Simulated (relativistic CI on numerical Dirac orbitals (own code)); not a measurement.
Calculated levels, Lv LII

Computed by Dirac-Coulomb-Breit CI, orbitals from a KLI potential per configuration, model QED (radiative potential, 1s self-energy scaled to tabulated hydrogen-like ionisation energies up to Z = 110 and extrapolated), unscaled Slater integrals (own radial code, finite nucleus).

Configuration list (outside the closed core [Kr] 4d10): 4f¹⁴5s²5p³, 4f¹⁴5s²5p²5d, 4f¹⁴5s5p⁴, 4f¹⁴5s²5p5d², 4f¹⁴5p⁵, 4f¹⁴5s²5p²5f, 4f¹⁴5s5p³5d, 4f¹⁴5s²5p²5g, 4f¹⁴5s²5p5f², 4f¹⁴5s5p³5f, 4f¹⁴5p³5d², 4f¹²5s²5p⁵, 4f¹⁴5s²5p5d5f, 4f¹⁴5s5p³5g, 4f¹⁴5s²5p²6s, 4f¹⁴5s²5p5g². Levels of other configurations are missing.

The lowest level is 4f¹⁴5s²5p³ ²P°3/2, with 49 % of that term; Hund's rules for 4f¹⁴5s²5p³ give ⁴S° with J = 3/2, of which the calculation keeps J, while another term leads.

```
No.      Configuration  Term    J   E (eV)    %  Landé g
  1         4f¹⁴5s²5p³   ²P°  3/2    0.000   49    1.335
  2          5p²(1S)5d    ²D  3/2  183.828   43    0.789
  3          5p²(1S)5d    ²D  5/2  246.459   36    1.197
  4         4f¹⁴5s²5p³   ⁴S°  3/2  337.160   55    1.462
  5         4f¹⁴5s²5p³   ²D°  5/2  341.692  100    1.193
  6         4f¹⁴5s²5p³   ²P°  1/2  348.554  100    0.656
  7          5s5p⁴(3P)    ⁴P  5/2  460.639   67    1.464
  8          5p²(1S)5f   ²F°  5/2  469.233   42    0.850
  9          5s5p⁴(1S)    ²S  1/2  476.026   63    2.020
 10          5s5p⁴(3P)    ²P  3/2  477.012   49    1.185
 11          5p²(1S)5f   ²F°  7/2  487.520   37    1.139
 12          5p²(3P)5d    ⁴F  5/2  520.320   47    0.962
 13          5p²(3P)5d    ⁴D  1/2  521.157   81    0.189
 14          5p²(3P)5d    ⁴F  3/2  521.319   41    0.901
 15          5p²(1D)5d    ²G  7/2  525.319   55    1.019
 16          5p²(3P)5d    ²D  5/2  538.224   38    1.148
 17          5p²(1D)5d    ²D  3/2  539.211   39    1.184
 18          5p²(1D)5d    ²P  1/2  540.450   40    1.683
 19          5p²(3P)5d    ⁴D  7/2  574.750   49    1.310
 20          5p²(1D)5d    ²G  9/2  579.811   65    1.182
 21          5p²(3P)5d    ²P  3/2  582.464   47    1.329
 22          5p²(3P)5d    ²F  5/2  583.890   38    1.113
 23          5p²(3P)5d    ⁴P  5/2  594.037   40    1.295
 24          5p²(1D)5d    ²F  7/2  594.986   67    1.137
 25          5p²(3P)5d    ²D  3/2  596.810   61    0.939
 26          5p²(3P)5d    ²P  1/2  598.184   53    1.258
 27          5p²(3P)6s    ⁴P  1/2  606.509   44    1.968
 28  5s5p³(2P°)<3P°>5d   ⁴D°  5/2  641.469   29    1.245
 29  5s5p³(2P°)<3P°>5d   ⁴D°  3/2  642.283   29    1.252
 30  5s5p³(2P°)<3P°>5d   ⁴P°  1/2  642.286   48    2.316
```

Energies count from the lowest computed level; ° marks odd parity. Percentages are summed over parent terms; the parents shown are those of the largest component, closed shells are left out there, and <> holds an intermediate term.

The mean weight of the leading LS term, summed over parents, in these 30 levels is 52 %, and that of the leading jj configuration (from the same eigenvectors) 98 %, so jj coupling describes them better and the LS labels are nominal.

At this charge energies of transitions that change n are usually good to better than 1 %, and those within a shell (Δn = 0) to a few per cent.

LS names give the leading component of a level, which can be under half, so a name can repeat, a term be missing and a line seem to break the LS rules.

Time and hardware: the run behind this needed 3.2 s of wall time on one thread (processor not recorded).
